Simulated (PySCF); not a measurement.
Compounds:
1. `O=C(Cl)C=C([SiH3])[SiH3]`, C3H7ClOSi2
2. `C=CC1=C[SiH2]C=C1C=C`, C8H10Si
3. SMILES O=C=C(Cl)[SiH2]C[SiH3], C3H7ClOSi2
4. SMILES C(=C/C#CC#CC)/C[SiH3], C8H10Si
5. `CC(=O)c1cc(C)oc1C(=O)F`, C8H7FO3
6. `FC(F)C1=C/C=C\C=C/C=C\1`, C9H8F2
7. SMILES C1[Si@H](C#C)CC(=C)C=C1, C8H10Si
8. SMILES O=C1OCC=C1C[SiH2]F, C5H7FO2Si

Computational details: shieldings: GIAO PBE0/pcSseg-1, structure optimised with GFN2-xTB, in PySCF (no relativistic terms, equivalent nuclei averaged, isolated molecule, a single conformation).

Referencing at the same level of theory: TMS for 1H (31.72 ppm), 13C (186.93 ppm). Shifts are as computed. Against solution values, carbons near 30 ppm lie about +3 ppm off and those near 130 ppm about +5 ppm; carbons on Cl a further +6 ppm. Of 1211 compounds with measured shifts, 218 miss one by over three times the rms of a fit or turn the order of signals round; such compounds aren't used in these exercises. Carbons bonded to Cl come out too deshielded.

(1) Which show a 13C signal above 185 ppm?

(2) Which show a 1H signal below 0.7 ppm from a carbon-bound hydrogen?

(3) Which give exactly 5 13C signals?

Answers

(1) 1 (189.4: β carbon of a C=C–C=O unit); 3 (195.3: central carbon of a ketene); 5 (197.6: ketone carbonyl carbon).

(2) 3 (-0.15: hydrogen on an sp3 CH2 bonded to 2 Si).

(3) 8 (δ 178.2, 150.3, 138.3, 73.4, 19.7).

Cost: 8 timed runs behind this (PBE0/pcSseg-1 NMR shielding; inputs of 14 to 19 atoms) took 29 s to 2.5 min of wall time each (median 40 s), on one thread of various AMD EPYC, Arm Neoverse and Intel Xeon processors (where recorded). Some hosts were shared with other jobs, which can slow a run.
